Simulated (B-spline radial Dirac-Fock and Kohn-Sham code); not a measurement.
## How core holes in Rn³⁺ decay

System: radon as Rn³⁺, [Xe] 4f14 5d10 6s2 6p3.

Input of the calculation (task.json; shells as n, l, electrons):

```json
{"items": [{
  "Z": 86,
  "q": 3,
  "cfg": [[1, 0, 2], [2, 0, 2], [2, 1, 6], [3, 0, 2], [3, 1, 6], [3, 2, 10], [4, 0, 2], [4, 1, 6], [4, 2, 10], [4, 3, 14], [5, 0, 2], [5, 1, 6], [5, 2, 10], [6, 0, 2], [6, 1, 3]],
  "A": 222,
  "rrms": 5.6915,
  "do": ["binding", "quiet", "decay"],
  "holes": ["K", "L1", "L2", "L3", "M1", "M2", "M3", "M4", "M5", "N1", "N2", "N3", "N4", "N5", "N6", "N7"]
}]}
```

Run with: `python xray_run.py task.json out`

Method: independent-particle radiative and Coulomb Auger rates from relativistic LDA hole-state orbitals, with Dirac-Fock energies. Computed with a radial finite-basis atomic code.

Partial widths are in eV. Coster-Kronig decay leaves a hole in the same principal shell; its rates are the weakest part of the model, often 1.5 to 2.5 times too large and more for N holes. Holes without an open Auger channel, or with an unreliable SCF state, are not listed.

```
hole  radiative   Auger  Coster-Kronig   total  fluorescence yield  lifetime (fs)
   K       69.1    1.85              0    70.9               0.974        0.00928
  L1       1.74    2.14           11.2    15.1               0.115         0.0437
  L2       3.01    3.03          0.806    6.85               0.439         0.0961
  L3       2.60    4.24              0    6.84               0.380         0.0963
  M1     0.0745    1.45           17.6    19.2             0.00389         0.0344
  M2     0.0829    1.55           12.2    13.8             0.00600         0.0476
  M3     0.0906    2.06           9.19    11.3             0.00799         0.0580
  M4      0.114    2.80          0.184    3.10              0.0367          0.213
  M5      0.106    2.97              0    3.07              0.0345          0.214
  N1    0.00352   0.314           13.1    13.4            0.000262         0.0490
  N2    0.00492   0.329           12.8    13.1                   ?              ?
  N3    0.00340   0.366           8.04    8.41            0.000404         0.0782
  N4    0.00276   0.485           6.12    6.61            0.000419         0.0996
  N5    0.00224   0.553           5.61    6.16            0.000364          0.107
  N6   4.98e-05  0.0888              0  0.0889            0.000561           7.41
  N7   4.57e-05  0.0850              0  0.0850            0.000537           7.74
```

**Question.** What are the fluorescence yield and the lifetime of the N2 hole?

**Answer.** The yield is the radiative width over the total, 0.000376, and the lifetime is ħ/Γ = 0.0503 fs.
